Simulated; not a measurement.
# CH11N3Si3: where a starting geometry ends

The starting geometry of this gas-phase triplet was optimised with GFN2-xTB as a singlet; its bonds are those of `C[SiH]1N[SiH2]N[SiH2]N1`.

| atom | x (Å) | y (Å) | z (Å) |
| --- | --- | --- | --- |
| C | -2.8819 | 1.2624 | -0.7176 |
| N | -1.6577 | -1.0343 | 0.6970 |
| N | 0.7760 | -2.0951 | -0.0622 |
| N | -0.2194 | 0.1288 | -1.3650 |
| Si | -1.8161 | -0.2959 | -0.8575 |
| Si | -0.4364 | -2.1579 | 1.1646 |
| Si | 1.2240 | -0.7688 | -1.0717 |
| H | -2.9804 | 1.7444 | -1.6838 |
| H | -2.4648 | 1.9865 | -0.0256 |
| H | -3.8806 | 1.0134 | -0.3766 |
| H | -2.4190 | -1.2434 | -1.8168 |
| H | -2.4036 | -0.8942 | 1.3552 |
| H | -0.9319 | -3.5428 | 1.1877 |
| H | 0.0623 | -1.7494 | 2.4877 |
| H | 1.4350 | -2.8535 | -0.0447 |
| H | 1.7659 | -1.3493 | -2.3088 |
| H | 2.2013 | 0.1296 | -0.4343 |
| H | -0.1187 | 0.9473 | -1.9393 |

Q: Predict what becomes of its bonds when it is optimised with PBE0-D3(BJ)/def2-SVP.

A: It falls apart into CH10N3Si3 + H. Contacts that open: Si7–H17 (1.47 → 3.68 Å).

The energy falls by 2.59 eV over 30 steps:

```tsv
step	E − E(last) (eV)
1	2.588
4	1.627
7	0.899
11	0.769
14	0.372
17	0.079
20	0.013
24	0.001
27	0.000
30	0.000
```

Final geometry (Å):

```xyz
18

C    -3.1329    1.1472   -0.7989
N    -1.6320   -0.8907    0.7208
N     0.7104   -1.8740   -0.3364
N    -0.3757    0.3622   -1.5227
Si   -1.8924   -0.2483   -0.8847
Si   -0.3079   -1.9490    1.0799
Si    1.1287   -0.4916   -1.3301
H    -3.3168    1.5714   -1.7984
H    -2.7721    1.9558   -0.1437
H    -4.0977    0.7897   -0.4068
H    -2.3902   -1.3406   -1.7734
H    -2.1006   -0.4260    1.4920
H    -0.6544   -3.3948    1.2612
H     0.3309   -1.4881    2.3555
H     1.1849   -2.7393   -0.5803
H     1.6970   -1.0697   -2.6071
H     3.2189   -2.0156    1.2908
H    -0.3444    1.3294   -1.8294
```

The end wasn't checked by frequencies. Open shells are spin-unrestricted. The triplet needn't be the ground state. Run with an electronic-structure code, 4.7 min on 4 threads of Arm Neoverse V1, with other jobs on the host.
